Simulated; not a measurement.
Es II, configuration [Hg] 5f11 6p5 7s1 6f1 (not the ground configuration). Calculated with a radial shooting solver on a logarithmic mesh with Libxc functionals: Dirac Kohn-Sham, SOGGA, spin-unpolarised, spherical densities, finite nucleus; open shells fill j = l - 1/2 first; Fermi nuclear charge, rms radius 5.85 fm (estimated from 0.836 A^(1/3) + 0.57 fm).

Normalised radial functions P(r) = r R(r) (large component), r in bohr:

r	5f5/2	7s1/2	6f5/2
0.0008551	0.0000	0.0290	0.0000
0.001206	0.0000	0.0352	0.0000
0.001701	0.0000	0.0419	0.0000
0.0024	0.0000	0.0482	0.0000
0.003385	0.0000	0.0529	0.0000
0.004775	0.0000	0.0536	0.0000
0.00679	0.0001	0.0470	0.0000
0.009578	0.0002	0.0296	0.0000
0.01351	0.0007	-0.0008	0.0000
0.01906	0.0023	-0.0404	0.0001
0.02688	0.0072	-0.0738	0.0005
0.03792	0.0210	-0.0725	0.0014
0.05349	0.0564	-0.0129	0.0036
0.07606	0.1378	0.0814	0.0089
0.1073	0.2805	0.1029	0.0181
0.1513	0.4566	-0.0221	0.0293
0.2135	0.5335	-0.1511	0.0341
0.3011	0.3179	-0.0332	0.0199
0.4247	-0.2247	0.1984	-0.0153
0.5991	-0.8019	0.0962	-0.0516
0.8519	-1.0243	-0.2647	-0.0611
1.202	-0.8415	-0.2718	-0.0369
1.695	-0.5131	0.1746	0.0107
2.391	-0.2381	0.5990	0.0776
3.373	-0.0804	0.6136	0.1674
4.758	-0.0173	0.3232	0.2716
6.711	-0.0020	0.0875	0.3673
9.542	-0.0001	0.0099	0.3458
13.46	0.0000	0.0003	0.1624
18.99	0.0000	0.0000	0.0342
26.78	0.0000	0.0000	0.0025

5f5/2: eigenvalue -20.097 eV, 1 radial node at r = 0.374 bohr, <r> = 1.11 bohr, 90 % of the charge inside 1.78 bohr. 7s1/2: eigenvalue -13.552 eV, 6 radial nodes at r = 0.0134, 0.0562, 0.145, 0.315, 0.659, 1.51 bohr, <r> = 3.20 bohr, 90 % of the charge inside 4.59 bohr. 6f5/2: eigenvalue -2.473 eV, 2 radial nodes at r = 0.372, 1.59 bohr, <r> = 8.36 bohr, 90 % of the charge inside 12.1 bohr.

Timing: the run behind this needed 0.33 s (wall time) on one thread of Arm Neoverse N1. The host was shared, so the time is rough.
